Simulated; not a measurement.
## Reading a saddle point

A first-order saddle point of C2H8BN, singlet, PBE0-D4/def2-TZVP, with one imaginary mode of 1366i cm⁻¹:

```xyz
12
angstrom
B -0.0034 -0.3684 -0.3627
C 0.9996 0.6934 0.7699
N 0.8881 -1.1142 -1.0350
H 1.3783 -0.1970 -0.0995
C -1.5280 -0.0682 -0.1876
H 2.0880 0.7628 0.9147
H 0.6619 1.6804 0.4585
H 0.5752 0.4025 1.7292
H 0.6865 -1.8035 -1.7434
H -1.7704 0.9704 -0.4313
H -1.8666 -0.2445 0.8375
H -2.1093 -0.7137 -0.8504
```

Computed with an electronic-structure code (basis: def2-TZVPP and def2-QZVPP); correlated methods freeze the cores. Extrapolation: Hartree–Fock as exp(−7.88 √X), correlation as X^−2.97.

Question: Which contacts change along the imaginary mode, and what lies on either side? (A judgement: the text doesn't fix the answer.)

Answer: By the calculation: The step is C₂H₈BN ([CH3][B]([CH3])[NH2]) → CH₄BN ([CH3][B][NH]) + CH₄, with the molecules in contact on both sides. Shortening one way: C2–H4; lengthening the same way: B1–C2, N3–H4.
```json
{"pair": "C2–H4", "one side (Å)": "2.78", "saddle (Å)": "1.30", "other side (Å)": "1.09"}
{"pair": "B1–C2", "one side (Å)": "1.58", "saddle (Å)": "1.85", "other side (Å)": "3.72"}
{"pair": "N3–H4", "one side (Å)": "1.01", "saddle (Å)": "1.40", "other side (Å)": "3.11"}
```

Question: Which side is lower, and how far does the saddle lie above each? (An estimate is asked for; the value comes from the calculation.)

Answer: The calculation gives: The side with B1–C2, N3–H4 short is lower by 29.35 kcal/mol; the saddle lies 80.54 kcal/mol above it and 51.19 kcal/mol above the other (CCSD(T) at an estimated basis limit (MP2 extrapolated from triple and quadruple zeta, plus CCSD(T) − MP2 in triple zeta); electronic energies).

The T1 diagnostic stays at or below 0.013.

Labels in which every atom is bracketed show which atoms are joined, not bond orders.

For scale, one of the runs: CCSD(T)/def2-TZVPP, 236 basis functions, launched by `dft run in.yaml --threads 4 --pin off --events-out ev --progress --plain --max-ram 9574MiB`. The run took 79 s on 4 CPU threads of an Arm Neoverse V1 (shared host), with 4.5 GiB of host memory at its peak.
